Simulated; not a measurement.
The numbers below are computed, except where a source is named.
Exchange energies: the exact (Fock) value of the Kohn-Sham orbitals and density-functional approximations, in hartree. Species: Yb2+ [Xe] 4f14; Rn [Rn]; Lu+ [Xe] 4f14 6s2; Tb4+ [Xe] 4f7. Level of theory: non-relativistic Kohn-Sham, exchange-only LDA, spin-polarised, spherical densities, point nucleus (a radial shooting solver on a logarithmic mesh with Libxc functionals). Every spin shell is full or empty, so the densities are truly spherical. Functionals are evaluated on that one density, not self-consistently.

| functional | Yb2+ | Rn | Lu+ | Tb4+ |
|---|---|---|---|---|
| exact | -275.417 | -387.178 | -282.090 | -241.239 |
| LDA | -264.96 | -372.80 | -271.37 | -231.11 |
| B88 | -276.36 | -387.28 | -282.97 | -241.57 |
| PBE | -275.19 | -385.73 | -281.78 | -240.52 |
| WC | -274.33 | -384.72 | -280.90 | -239.69 |
| SOGGA | -270.88 | -380.26 | -277.39 | -236.57 |
| APBE | -276.92 | -387.94 | -283.55 | -242.11 |
| SCAN | -276.21 | -387.25 | -282.81 | -241.64 |
| r2SCAN | -275.54 | -386.32 | -282.12 | -241.03 |

Timing: 4 timed runs behind this took 0.22 to 0.28 s of wall time each, on one thread of Arm Neoverse V2. The hosts were shared with other jobs.
